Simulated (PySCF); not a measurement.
**Electric field gradients of [Pd(CN)(CO)3]-, [C4NO3Pd]-**

Bonds: Pd1-C2 2.115 Å, Pd1-C4 1.956 Å, Pd1-C6 1.955 Å, Pd1-C8 1.953 Å, C2-N3 1.168 Å, C4-O5 1.148 Å, C6-O7 1.148 Å, C8-O9 1.148 Å.

Total charge -1.

Method: field gradients with picture change at PBE0/pcSseg-1 (x2c-TZVPall-2c with s functions decontracted on Pd), spin–orbit X2C-1e with SNSO screening, isolated molecule, finite nuclei, PBE0-D3(BJ)/def2-SVP geometry; PySCF integrals, density fitting.

Quadrupole moments (barn): 105Pd 0.66, 17O -0.02558, 14N 0.02044. Density functionals give field gradients at transition metals only roughly, most of all for d10 centres.

(1) Give Vzz, the asymmetry η and eQq/h.

(2) Where would the pure NQR of 105Pd at Pd1 lie?

(3) What do the heavy atoms' gradients become without picture change?

## Answers

(1) 
```tsv
nucleus	atoms	Vzz (au)	η	eQq/h (MHz)
105Pd	Pd1	-0.486	0.02	-75.4
17O	O5/O7/O9	-0.248	0.31	1.49
14N	N3	-0.906	0.00	-4.35
```

(2) I = 5/2 and η near 0: ν(±1/2 ↔ ±3/2) = 3/20 |eQq/h| = 11 MHz and ν(±3/2 ↔ ±5/2) = 23 MHz, for the free molecule; solids mostly lie some per cent lower.

(3) 
```json
{"atoms": "Pd1", "with picture change": "-0.486", "without": "-0.448"}
```

Vzz in au. Without picture change the untransformed operator acts on decoupled orbitals, whose amplitude near the nucleus is too large, though p and d parts of opposite sign can make the total fall.

The PySCF run behind this (9 atoms in its input) took 4.2 min of wall time on one thread of Intel Xeon Platinum 8488C, with a peak memory of 1.6 GiB. The host was shared, so the time is rough.
